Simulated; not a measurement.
Input for the program:
Input:
```yaml
crystal:
  periodic: [false, false, false]
  atoms:
    - {symbol: C, position_ang: [-0.93387820, -0.06541199, 0.01318371]}
    - {symbol: O, position_ang: [-0.95258739, -1.26170140, 0.00490787]}
    - {symbol: O, position_ang: [-0.02803634, 0.83430160, 0.00637219]}
    - {symbol: C, position_ang: [1.38446796, 0.45047108, -0.01701847]}
    - {symbol: H, position_ang: [1.94352282, 1.38117052, -0.01853930]}
    - {symbol: H, position_ang: [1.61200272, -0.14253780, 0.86761719]}
    - {symbol: H, position_ang: [1.58592576, -0.12978890, -0.91630983]}
basis:
  gaussian:
    orbitals: 6-311G__.json
magnetization: {spin_polarized: true, initial_magnetization: 1}
correlation: {method: mp2}
accuracy: high
```
The basis file holds 6-311G** in the JSON format of the Basis Set Exchange.

### Question
Predict the number of basis functions from MP2/6-311G** in the program.

### Answer
90

### Question
Estimate the SCF-reference <S^2> that MP2/6-311G** returns for this input.

### Answer
0.762

### Question
Estimate the MP2 correlation energy that MP2/6-311G** returns for this input.

### Answer
-0.6518 Eh

### Question
What total energy does MP2/6-311G** give?

### Answer
-227.864322 Ha
